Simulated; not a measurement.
The numbers below are computed, except where a source is named.
The nuclear charge of neutral polonium is varied continuously with 84 electrons held in [Hg] 6p4. Level of theory: scalar-relativistic Kohn-Sham, PBE, spin-unpolarised, spherical densities, finite nucleus; Fermi nuclear charge, rms radius 5.5628 fm (a radial shooting solver on a logarithmic mesh with Libxc functionals). By the Hellmann-Feynman theorem dE/dZ = E(electron-nucleus)/Z, the electronic potential at the nucleus (averaged over a nucleus of fixed radius). The scalar-relativistic energy here is not variational (the density holds large components alone), so the two differ by a part that grows with Z.

Z = 83.75: E (hartree) -22018.9416; E(electron-nucleus)/Z (hartree) -657.643; HOMO 6p; e(HOMO) (eV) -3.729; <r> HOMO (bohr) 2.946
Z = 84: E (hartree) -22185.4421; E(electron-nucleus)/Z (hartree) -660.777; HOMO 6p; e(HOMO) (eV) -5.624; <r> HOMO (bohr) 2.823
Z = 84.25: E (hartree) -22352.7466; E(electron-nucleus)/Z (hartree) -663.914; HOMO 6p; e(HOMO) (eV) -7.658; <r> HOMO (bohr) 2.719
Z = 84.5: E (hartree) -22520.8565; E(electron-nucleus)/Z (hartree) -667.057; HOMO 6p; e(HOMO) (eV) -9.816; <r> HOMO (bohr) 2.628
Z = 84.75: E (hartree) -22689.7733; E(electron-nucleus)/Z (hartree) -670.205; HOMO 6p; e(HOMO) (eV) -12.090; <r> HOMO (bohr) 2.548
Z = 85: E (hartree) -22859.4986; E(electron-nucleus)/Z (hartree) -673.359; HOMO 6p; e(HOMO) (eV) -14.470; <r> HOMO (bohr) 2.476

The central difference of E at Z = 84 is -667.610 hartree, to compare with the third column; the second derivative is -12.9 hartree.

Run times: 6 timed runs behind this needed 0.16 to 0.21 s of wall time each (median 0.17 s), on one thread (processor not recorded).
